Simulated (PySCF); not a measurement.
All values below come from PySCF with PBE-D3(BJ)/def2-TZVP // BP86-D3(BJ)/def2-SVP. Gas-phase values, no solvent. One relaxed conformer stands for a flexible species; it need not be the lowest. 

Reference species: [Hf(OH)3(OCH3)] (neutral, multiplicity 1).

```yaml
HOMO: -6.24 eV
coordination_number: 4
LUMO: -0.61 eV
HOMO–LUMO gap: 5.64 eV
```

Changed species: [Hf(OCH3)4] (4 of 4 OH replaced by OCH3; the reference has 1 of 4 OH replaced by OCH3).

Task: What does the change do to the HOMO, coordination number, LUMO and HOMO–LUMO gap?

Result: the HOMO rises by 0.24 eV, to -6.00 eV; the coordination number stays essentially unchanged; the LUMO rises by 0.09 eV, to -0.52 eV; the HOMO–LUMO gap falls by 0.16 eV, to 5.48 eV.
